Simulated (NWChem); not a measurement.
Al2H4F2; SMILES of its parts [AlH2][F].[F][AlH2]

```xyz
8

Al     0.0000    -1.4197     0.0000
Al     0.0000     1.4197     0.0000
F      1.1804     0.0000     0.0000
H      0.0000    -2.1049     1.4197
H      0.0000    -2.1049    -1.4197
F     -1.1804     0.0000     0.0000
H      0.0000     2.1049     1.4197
H      0.0000     2.1049    -1.4197
```
Atoms are numbered in this order, from 1.

All runs: NWChem. Pople sets run with spherical d functions. STO-3G and 3-21G are far too small for this property and stand as cheap habits. Structure relaxed at the PBE0/def2-SVP level. Field at 589 nm.

```json
[
 {"level": "B3LYP/STO-3G", "isotropic polarisability (bohr³)": "22.0", "anisotropy (bohr³)": "13.2", "relative time": "1"},
 {"level": "B3LYP/6-31G*", "isotropic polarisability (bohr³)": "42.8", "anisotropy (bohr³)": "15.7", "relative time": "4"},
 {"level": "B3LYP/def2-SVP", "isotropic polarisability (bohr³)": "44.9", "anisotropy (bohr³)": "17.7", "relative time": "4"},
 {"level": "B3LYP/def2-SVPD", "isotropic polarisability (bohr³)": "55.3", "anisotropy (bohr³)": "11.5", "relative time": "10"},
 {"level": "B3LYP/aug-cc-pVDZ", "isotropic polarisability (bohr³)": "55.9", "anisotropy (bohr³)": "11.8", "relative time": "60"}
]
```

The last column is a rough cost ratio, cheapest run = 1.
